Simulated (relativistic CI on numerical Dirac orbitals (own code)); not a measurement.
Lr LXVI: computed level list

Computed by Dirac-Coulomb-Breit CI, KLI orbitals optimised for each configuration, model QED (radiative potential, 1s self-energy scaled to tabulated hydrogen-like ionisation energies), unscaled Slater integrals (own radial code, finite nucleus).

Configurations in the expansion (outside the closed core [Ar] 3d10): 4s2 4p6 4d2, 4s2 4p6 4d 4f, 4s2 4p5 4d3, 4s2 4p5 4d2 4f, 4s 4p6 4d3, 4s 4p6 4d2 4f, 4s2 4p6 4f 5s, 4s2 4p6 4d 5s, 4s2 4p6 4d 5p, 4s2 4p6 4f2, 4s2 4p5 4f3, 4s 4p6 4f3, 4s2 4p6 4f 5p, 4s2 4p5 4f2 5p, 4s 4p6 4f2 5p. Double excitations out of closed p, d and f shells are left out; levels of such configurations are missing from the list, as are those of other unlisted configurations, and high levels can miss mixing partners.

The lowest level is 4s2 4p6 4d2 3F_2, with 70 % of that term; Hund's rules for 4s2 4p6 4d2 give 3F with J = 2, in agreement.

| No. | Configuration | Term | J | E (eV) | % | Next component (%) |
| --- | --- | --- | --- | --- | --- | --- |
| 1 | 4s2 4p6 4d2 | 3F | 2 | 0.000 | 70 | 26 1D |
| 2 | 4s2 4p6 4d2 | 3P | 0 | 15.094 | 65 | 35 1S |
| 3 | 4s2 4p6 4d2 | 3F | 3 | 104.104 | 100 |  |
| 4 | 4s2 4p6 4d2 | 3P | 2 | 110.495 | 50 | 26 1D |
| 5 | 4s2 4p6 4d2 | 3P | 1 | 113.115 | 100 |  |
| 6 | 4s2 4p6 4d2 | 1G | 4 | 113.218 | 76 | 24 3F |
| 7 | 4s2 4p6 4d2 | 3F | 4 | 213.348 | 76 | 24 1G |
| 8 | 4s2 4p6 4d2 | 1D | 2 | 218.766 | 47 | 46 3P |
| 9 | 4s2 4p6 4d2 | 1S | 0 | 234.243 | 65 | 35 3P |
| 10 | 4p5 4d3(2D) | 3D° | 2 | 273.021 | 28 | 17 5F° |
| 11 | 4p5 4d3(2D) | 3P° | 1 | 277.893 | 24 | 24 5D° |
| 12 | 4p5 4d3(2D) | 3P° | 0 | 278.889 | 50 | 42 5D° |
| 13 | 4p5 4d3(2D) | 3F° | 3 | 280.809 | 26 | 18 3G° |
| 14 | 4p5 4d3(4F) | 5F° | 3 | 369.679 | 37 | 23 3D° |
| 15 | 4p5 4d3(4P) | 5S° | 2 | 374.003 | 25 | 23 3P° |
| 16 | 4p5 4d3(4F) | 5G° | 4 | 374.317 | 31 | 23 3F° |
| 17 | 4p5 4d3(4F) | 5D° | 2 | 378.292 | 38 | 32 3F° |
| 18 | 4p5 4d3(4F) | 5D° | 1 | 378.672 | 40 | 33 3D° |
| 19 | 4p5 4d3(2F) | 3G° | 5 | 380.300 | 34 | 33 3H° |
| 20 | 4p5 4d3(4F) | 5D° | 0 | 380.528 | 41 | 38 3P° |
| 21 | 4p5 4d3(2G) | 3H° | 6 | 380.918 | 42 | 26 3I° |
| 22 | 4p5 4d3(2G) | 3F° | 4 | 380.925 | 28 | 22 3H° |
| 23 | 4p5 4d3(4F) | 3G° | 3 | 380.973 | 43 | 20 3F° |
| 24 | 4p5 4d3(4F) | 3G° | 4 | 386.366 | 34 | 24 3F° |
| 25 | 4p5 4d3(4P) | 3D° | 2 | 387.378 | 33 | 24 5D° |
| 26 | 4p5 4d3(2P) | 3S° | 1 | 387.538 | 32 | 26 3P° |
| 27 | 4p5 4d3(4F) | 3G° | 3 | 388.976 | 27 | 23 3F° |
| 28 | 4p5 4d3(2G) | 1H° | 5 | 392.997 | 32 | 31 3G° |
| 29 | 4p5 4d3(2H) | 3G° | 3 | 396.289 | 41 | 23 4s2 4p6 4d 4f 3G° |
| 30 | 4p5 4d3(2D) | 3F° | 4 | 399.197 | 43 | 19 3G° |
| 31 | 4p5 4d3(2G) | 3F° | 2 | 401.059 | 24 | 19 3P° |
| 32 | 4s2 4p5 4d3 | 3F° | 2 | 403.771 | 23 | 20 1D° |
| 33 | 4p5 4d3(2D) | 3D° | 3 | 409.673 | 46 | 17 1F° |
| 34 | 4p5 4d3(2F) | 3D° | 1 | 415.775 | 25 | 20 1P° |
| 35 | 4p5 4d3(4P) | 3D° | 1 | 417.068 | 42 | 18 5F° |
| 36 | 4s2 4p6 4d 4f | 3H° | 4 | 422.222 | 81 | 16 1G° |
| 37 | 4s2 4p6 4d 4f | 3F° | 2 | 444.885 | 36 | 21 4s2 4p5 4d3 3F° |
| 38 | 4s2 4p6 4d 4f | 3G° | 4 | 457.767 | 36 | 23 1G° |
| 39 | 4s2 4p6 4d 4f | 3F° | 3 | 461.081 | 42 | 21 3D° |
| 40 | 4s2 4p6 4d 4f | 3H° | 5 | 465.063 | 52 | 22 1H° |
| 41 | 4s2 4p6 4d 4f | 3G° | 3 | 465.681 | 35 | 22 1F° |
| 42 | 4s2 4p6 4d 4f | 3P° | 2 | 466.152 | 38 | 25 3D° |
| 43 | 4s2 4p6 4d 4f | 3D° | 1 | 471.350 | 29 | 21 1P° |
| 44 | 4p5 4d3(4F) | 5F° | 4 | 474.798 | 31 | 26 5D° |
| 45 | 4p5 4d3(4F) | 5G° | 5 | 479.346 | 46 | 20 5F° |
| 46 | 4p5 4d3(4F) | 3D° | 2 | 480.189 | 32 | 28 3F° |
| 47 | 4p5 4d3(4F) | 5G° | 6 | 482.401 | 48 | 23 3I° |
| 48 | 4p5 4d3(2D) | 3P° | 1 | 486.665 | 61 | 20 5D° |
| 49 | 4p5 4d3(2D) | 3F° | 4 | 487.158 | 28 | 26 3G° |
| 50 | 4p5 4d3(2H) | 3I° | 7 | 487.237 | 100 |  |
| 51 | 4p5 4d3(2D) | 3D° | 3 | 487.447 | 25 | 23 3G° |
| 52 | 4p5 4d3(4F) | 3G° | 5 | 488.065 | 37 | 30 3H° |
| 53 | 4p5 4d3(2P) | 3D° | 2 | 491.016 | 27 | 17 5P° |
| 54 | 4p5 4d3(2D) | 3D° | 3 | 492.114 | 32 | 29 5D° |
| 55 | 4p5 4d3(2F) | 1G° | 4 | 494.739 | 30 | 27 3F° |
| 56 | 4p5 4d3(2F) | 3F° | 3 | 495.757 | 36 | 26 3D° |
| 57 | 4p5 4d3(2H) | 3H° | 6 | 496.172 | 69 | 24 1I° |
| 58 | 4p5 4d3(4P) | 3D° | 1 | 496.532 | 55 | 16 1P° |
| 59 | 4p5 4d3(2F) | 3G° | 5 | 497.555 | 56 | 16 1H° |
| 60 | 4p5 4d3(2D) | 3P° | 0 | 497.946 | 77 | 20 5D° |
| 61 | 4p5 4d3(2H) | 3G° | 4 | 498.131 | 32 | 24 3F° |
| 62 | 4p5 4d3(2F) | 1D° | 2 | 500.901 | 41 | 40 3F° |
| 63 | 4p5 4d3(2H) | 3G° | 4 | 505.845 | 36 | 35 3F° |
| 64 | 4s2 4p6 4d 4f | 3F° | 3 | 508.816 | 21 | 19 4s2 4p5 4d3 3G° |
| 65 | 4p5 4d3(2F) | 3D° | 2 | 510.286 | 27 | 18 4s2 4p6 4d 4f 3D° |
| 66 | 4p5 4d3(2H) | 1H° | 5 | 511.381 | 36 | 32 3G° |
| 67 | 4p5 4d3(2D) | 3P° | 1 | 513.612 | 37 | 36 3D° |
| 68 | 4p5 4d3(4F) | 3F° | 3 | 513.855 | 36 | 20 3G° |
| 69 | 4p5 4d3(2F) | 3D° | 1 | 516.242 | 30 | 26 3P° |
| 70 | 4p5 4d3(2D) | 3P° | 0 | 516.886 | 56 | 32 4s2 4p6 4d 4f 3P° |

Energies count from the lowest computed level; ° marks odd parity. Percentages are summed over parent terms; the parents shown are those of the largest component, closed shells are left out there.

The mean weight of the leading LS term, summed over parents, in these 70 levels is 43 %, and that of the leading jj configuration (from the same eigenvectors) 91 %, so jj coupling describes them better and the LS labels are nominal.

At this charge energies of transitions that change n are usually good to better than 1 %, and those within a shell (Δn = 0) to a few per cent.

LS names give the leading component of a level, which can be under half, so a name can repeat, a term be missing and a line seem to break the LS rules.

The calculation behind this took 1.5 s (wall time) on one thread of Arm Neoverse V1. The host was shared with other jobs, which can slow a run.
